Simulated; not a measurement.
Several settings on one geometry of SiF2Me2 (C2H6F2Si) (that of the charge 0 singlet, PBE0-D4/def2-SVP). The program on 4 threads of Intel Xeon on a shared host; times are rough.

```xyz
11

Si    0.533    0.003    0.371
F     0.600    0.002    1.992
F     2.077    0.013   -0.128
C    -0.283    1.564   -0.190
H    -1.330    1.606    0.149
H    -0.277    1.638   -1.288
H     0.242    2.442    0.215
C    -0.265   -1.568   -0.192
H    -0.311   -1.614   -1.291
H    -1.291   -1.648    0.197
H     0.305   -2.439    0.164
```

Totals from different functionals, basis sets or treatments of relativity can't be compared as stabilities.

The 6-31G sets use Cartesian d functions.

The spins typed aren't always the lowest for that charge.

**Question.** Give the basis size and estimate the energy, ⟨S²⟩ and time of these runs.

```json
{"run": "1", "method": "UKS PBE0/6-31++G**", "charge": "-1", "state": "doublet", "further keys": "point_charges: [{charge: 1.00, position_ang: [6.846, -0.601, -0.297]}]; forces asked"}
{"run": "2", "method": "UKS ωPBEh/6-31G*", "charge": "1", "state": "doublet", "further keys": "fitting: {mean_field: def2-universal-jkfit}; scf: {omitted_lower_state_checks: [starts]}; forces asked"}
{"run": "3", "method": "RKS PBE/6-31++G**", "charge": "0", "state": "singlet", "further keys": "forces asked"}
```

**Answer.** 
```csv
run,functions,energy (Eh),⟨S²⟩,wall time
1,135,-568.8248,0.75,24 s
2,91,-568.3633,0.76,5.5 s
3,135,-568.7065,–,4.3 s
```
